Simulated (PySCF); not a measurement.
Start geometry of `C#C[Si@H](F)C=C=S` from GFN2-xTB (Å):
```
atom  x, y, z in Å
C1     1.8110    1.7244    0.6064
C2     1.2963    0.6910    0.2923
Si3    0.4958   -0.9098   -0.1796
F4     1.4313   -1.5828   -1.3428
C5    -1.1547   -0.6142   -1.0048
C6    -2.1143    0.0488   -0.4279
S7    -3.1852    0.8427    0.3543
H8     2.2417    2.6762    0.8608
H9     0.4994   -1.8667    0.9375
H10   -1.2710   -1.0304   -1.9700
```

Task: What comes out of this run: PySCF 2.14.0, PBE0-D3(BJ)/def2-SVP geometry optimisation, gas phase?

Result: 
```
atom  x, y, z in Å
C1     1.453    1.732    0.840
C2     1.154    0.677    0.314
Si3    0.655   -0.903   -0.449
F4     1.378   -1.035   -1.899
C5    -1.182   -0.920   -0.655
C6    -1.887    0.176   -0.486
S7    -2.667    1.500   -0.261
H8     1.722    2.664    1.305
H9     1.113   -2.068    0.347
H10   -1.695   -1.849   -0.932
```

The energy falls by 4.0 kcal/mol over 14 energy and gradient evaluations, the largest force component goes from 0.0477 to 4.2e-04 Eh/bohr, and the atoms move by 0.726 Å rms after alignment. The bond that changes most is C5–H10 (outer carbon of cumulated double bonds to hydrogen on carbon), which lengthens by 0.040 Å. Bonds longer at the end by more than 0.005 Å: 5 of 9; shorter: 3. Among the angles that change most is F4–Si3–C5, from 104.8° to 110.0°. Among the dihedrals that turn most is C2–Si3–C5–C6, from -57° to 11°. Rotational constants go from 2761, 973.3, 750.9 to 2590, 1122, 853.9 MHz. The orientation of the end geometry is arbitrary; only internal coordinates are fixed.

The run used 121 basis functions and 123 SCF cycles in all. Hardware: one thread of an Arm Neoverse V1, no GPU, on a shared host. Cost: 89 s of wall time, 0.51 GiB resident at most.

No frequency check. One conformer, not necessarily the lowest.
